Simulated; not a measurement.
Species: Lr34+. Configuration: [Xe] 4f14 5d1. Method: Dirac Kohn-Sham, LB94 model potential, spin-unpolarised, spherical densities, finite nucleus; open shells fill j = l - 1/2 first; Fermi nuclear charge, rms radius 5.95 fm (estimated from 0.836 A^(1/3) + 0.57 fm); computed with a radial shooting solver on a logarithmic mesh with Libxc functionals.

Normalised radial functions P(r) = r R(r) (large component), r in bohr:

```
   r/bohr * 4d5/2 (the largest magnitude, 2.04, reaches the edge; | marks zero)
0.0007237                             *
0.0008291                             *
0.0009424                             *
 0.001071                             *
 0.001227                             *
 0.001395                             *
 0.001585                             *
 0.001816                             *
 0.002064                             *
 0.002365                             *
 0.002688                             *
 0.003055                             *
   0.0035                             *
 0.003977                             *
 0.004521                             *
 0.005179                             *
 0.005886                             *
 0.006744                             *
 0.007665                             *
 0.008711                             *
 0.009981                             *
  0.01134                             |*
    0.013                             |*
  0.01477                             |*
  0.01679                             | *
  0.01923                             | *
  0.02186                             |  *
  0.02484                             |   *
  0.02846                             |    *
  0.03235                             |     *
  0.03706                             |       *
  0.04212                             |         *
  0.04788                             |           *
  0.05485                             |             *
  0.06234                             |              *
  0.07085                             |                *
  0.08118                             |                *
  0.09226                             |               *
   0.1057                             |            *
   0.1201                             |        *
   0.1365                             |  *
   0.1564                        *    |
   0.1778                 *           |
   0.2037          *                  |
   0.2315     *                       |
   0.2631  *                          |
   0.3015  *                          |
   0.3426    *                        |
   0.3894         *                   |
   0.4461              *              |
   0.5071                   *         |
   0.5809                       *     |
   0.6603                          *  |
   0.7504                            *|
   0.8597                            *|
   0.9771                             *
    1.111                             *
    1.272                             *
    1.446                             *
    1.657                             *
    1.883                             *
```

4d5/2: eigenvalue -2123.5 eV, 1 radial node at r = 0.144 bohr, <r> = 0.301 bohr, 90 % of the charge inside 0.443 bohr.

The run behind this needed 0.19 s (wall time) on one thread (processor not recorded).
